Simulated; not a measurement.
Calculated with an electronic-structure code (gas phase, PBE0-D4/def2-TZVP geometries, no zero-point term in ΔE). CBS: MP2 limit from def2 TZ/QZ plus the TZ coupled-cluster correction, frozen cores. This one scheme is used for every species. DFT in def2-TZVPP. Each species was taken in one conformer, which may not be the lowest.

Consider the ligand exchange at the Si–S bond: `CS[SiH](F)Cl` + NH₃ → `N[SiH](F)Cl` + CH₃SH.

```
       level  ΔE (kcal/mol)
     LC-ωPBE           -3.1
HF/CBS(def2)           -6.6
```

Problem. What does CCSD(T)/CBS give? (Best estimate.)

Solution. The program gave: -1.4 kcal/mol. The listed levels differ from it by -1.7, -5.2 kcal/mol.

Largest T1 diagnostic among the species: 0.011.

At CCSD(T), def2-SVP lies −1.0 kcal/mol from the extrapolated value and def2-TZVPP −0.8 kcal/mol. The D4 term adds +1.9 kcal/mol with B3LYP and +1.1 kcal/mol with PBE0; it sums over pairs of atoms, weighted by their polarisabilities, and B3LYP, whose exchange is more repulsive, gets the larger term.

B3LYP here is the variant with VWN-RPA as its local correlation; programs differ in this.

CCSD(T)/CBS has its own doubt, a few kJ/mol and more with outer-core shells, so smaller differences from it don't rank the levels.

Wall times of runs on species here (4 to 9 atoms): LC-wPBE/def2-TZVPP single point (3 runs), 0.4 to 3.1 s each; PBE0-D4/def2-TZVP vibrational analysis (4 runs), 7.5 s to 2.3 min each. They ran on 2 to 4 threads of various AMD EPYC, Arm Neoverse and Intel Xeon processors (where recorded). Some hosts were shared, so the times are rough. The program was a development build.
